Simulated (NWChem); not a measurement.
|  | SMILES | formula | geometry optimised at |
|---|---|---|---|
| A | [Cl][Ga]([SH])[SH] | GaH2S2Cl | PBE0/def2-SVP |
| B | [SiH3]S | SiH4S | PBE0-D3(BJ)/def2-TZVP |
| C | S[SiH](S)S | SiH4S3 | PBE-D3(BJ)/def2-SVP |
| D | [GeH][SiH3] | GeSiH4, singlet | PBE0/def2-SVP |

Problem. Rank by dipole moment, lowest first, as NWChem gives it at B3LYP/def2-TZVP. Flexible species stand in one conformer each, which need not be the lowest.

Solution. D (0.57 D), B (1.01 D), C (1.91 D), A (2.52 D)
